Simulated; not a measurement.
Consider the redistribution: `[CH3][AlH][SnH2][SiH3]` + `BOCF` → `B[O][AlH][CH3]` + `F[CH2][SnH2][SiH3]`.

Computed with an electronic-structure code on PBE0-D4/def2-TZVP structures; ΔE is electronic, products minus reactants. CCSD(T)/CBS is the MP2 limit (def2-TZVPP, def2-QZVPP) plus CCSD(T) − MP2 in def2-TZVPP, frozen cores. DFT in def2-TZVPP. B3LYP here is the variant with VWN-RPA as its local correlation; programs differ in this. Elements past krypton have def2 core potentials. For Sn outer-core shells are correlated without core-valence functions, which leaves a few kJ/mol of doubt a bond. Each species was taken in one conformer, which may not be the lowest.

```json
{"level": "PBE-D4", "ΔE (kcal/mol)": "-23.0"}
{"level": "ωB97M-V", "ΔE (kcal/mol)": "-26.7"}
{"level": "B3LYP", "ΔE (kcal/mol)": "-27.3"}
{"level": "SCS-MP2/def2-TZVPP", "ΔE (kcal/mol)": "-27.7"}
```

Q: What does CCSD(T)/CBS give? (An estimate is asked.)

A: The calculation gave: -26.6 kcal/mol. The listed levels differ from it by 3.6, -0.1, -0.7, -1.1 kcal/mol.

Largest T1 diagnostic among the species: 0.013.

CCSD(T)/CBS has its own doubt, a few kJ/mol and more with outer-core shells, so smaller differences from it don't rank the levels.

Wall times of runs on species here (8 to 13 atoms): PBE-D4/def2-TZVPP single point (4 runs), 2 to 3.4 s each; CCSD(T)/def2-TZVPP single point (4 runs), 48 s to 5.9 min each. They ran on 2 to 4 threads of Arm Neoverse V1. The hosts were shared, and the program was a development build.
